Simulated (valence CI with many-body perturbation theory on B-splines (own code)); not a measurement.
The numbers below are computed, except where a source is named.
Sensitivity of CI+MBPT for Rf98+

Level of theory: valence CI with perturbative core correlation (CI+MBPT): four valence electrons over a frozen Dirac-Fock core [He], radial functions for each j: 6 s, 6 p, 5 d, 3 f, 1 g, with the one-electron correlation potential Σ1 (screened to all orders), the two-electron term Σ2, the three-electron term Σ3, Breit, model QED; selected single and double excitations, second order for the rest, scaled by the run's own slope (own B-spline code, finite nucleus).

The last digits are not significant, and no measured levels were compared; by estimate large intervals hold to a few tenths of a per cent, small ones and those within an open d or f shell to about a per cent.

The reference run has the lowest level (2s^2 2p1/2^2) J=0 and an ionisation energy of 42657.8 eV. Its largest variational space holds 7297 state functions.

Levels are named by their leading jj configuration (3d3/2^4 stands for four electrons in 3d with j = 3/2), which in mixed levels can hold well under half, so a name can repeat and another be missing. Letters in brackets count levels of one name in rising energy.

Changed runs:
A. screening of Σ1 on → off
B. scale of Σ2 1 → 1.2
C. orbitals per symmetry with explicit Σ2 and valence Breit (the others get mean screening factors) 5 → 7
D. correlating orbitals by l 3 3 3 2 1 → 2 2 1 1 0; natural orbitals for correlation on → off (bad on purpose)

Excitation energies of the reference run in Ry, and shifts in cm⁻¹:

```
                     Level  Reference        A       B      C       D
    (2s^2 2p1/2 2p3/2) J=1      548.9     +2.2     +93   +616  -18008
    (2s^2 2p1/2 2p3/2) J=2      549.8     +2.2    +151   +738  -17328
    (2s 2p1/2^2 2p3/2) J=2      588.2     -0.4    -768   +489  -14766
    (2s 2p1/2^2 2p3/2) J=1      599.0     -0.4   -1096   +281   -9511
        (2s^2 2p3/2^2) J=2     1105.1     +4.4    +125   +852  -27902
        (2s^2 2p3/2^2) J=0     1112.9     +4.4    +217   +540  -25558
(2s 2p1/2 2p3/2^2) J=2 [a]     1135.1     +1.9    -317   +924  -30374
    (2s 2p1/2 2p3/2^2) J=3     1138.2     +1.8    -426  +1197  -28756
    (2s 2p1/2 2p3/2^2) J=0     1147.8     +1.9    -270   +410  -23319
(2s 2p1/2 2p3/2^2) J=2 [b]     1150.4     +1.9    -761   +902  -22745
(2s 2p1/2 2p3/2^2) J=1 [a]     1150.4     +1.9    -905   +815  -24325
(2s 2p1/2 2p3/2^2) J=1 [b]     1151.0     +1.9    -547   +592  -23344
    Ionisation energy (eV)    42657.8  -0.0005  +0.028  +0.13    -4.2
```

Timing: 5 timed runs behind this took 5.5 to 8.5 s of wall time each (median 8.2 s), on one thread of Intel Xeon Platinum 8259CL (Skylake/Cascade Lake). The hosts were shared with other jobs, which can slow a run.
